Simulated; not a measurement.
CHBFNO, SMILES `O=C=NBF`. The species carries charge 0 and has multiplicity 1.

```
atom    x (Å)    y (Å)    z (Å)
  O1  -1.6076   0.3980  -1.9982
  C2  -0.9982   0.0916  -1.0623
  N3  -0.4288  -0.2930  -0.0749
  B4   0.6931  -0.0872   0.7648
  F5   0.8398  -0.8758   1.8104
  H6   1.5016   0.7664   0.5603
```

Problem. List the harmonic frequencies (cm⁻¹, unscaled) at PBE0-D4/def2-TZVP. (An estimate is asked.)

Solution. Computed: 96, 103, 446, 640, 656, 897, 952, 1109, 1335, 1589, 2406, 2658.

Problem. Is this a minimum?

Solution. Yes, all 12 modes are real.

Problem. Give the ideal-gas thermochemistry at 298.15 K and 1 bar (rigid rotor, harmonic oscillator; point group Cs, symmetry number 1).

Solution. Zero-point energy 77.1 kJ/mol; H(298) − E = 92.6 kJ/mol; entropy 301.2 J/(mol·K), of which translation 162.3, rotation 101.9, vibration 37.0; G(298) − E = 2.8 kJ/mol. Modes under 100 cm⁻¹ are hindered rotations or soft bends, so the harmonic entropy is rough.

Problem. And at 400, 500, 600, 800 and 1000 K?

Solution. 
| T (K) | H − E (kJ/mol) | S (J/mol/K) | G − E (kJ/mol) |
| --- | --- | --- | --- |
| 400 | 100.2 | 322.9 | -29.0 |
| 500 | 108.6 | 341.6 | -62.2 |
| 600 | 117.8 | 358.3 | -97.2 |
| 800 | 137.9 | 387.2 | -171.9 |
| 1000 | 159.7 | 411.5 | -251.8 |

Wall times of runs on this molecule (6 atoms): PBE0-D4/def2-TZVP relaxation, 48 s; PBE0-D4/def2-TZVP vibrational analysis, 63 s. They ran on 2 threads of AMD EPYC 7R13. The hosts were shared, so the times are rough. The program was a development build.
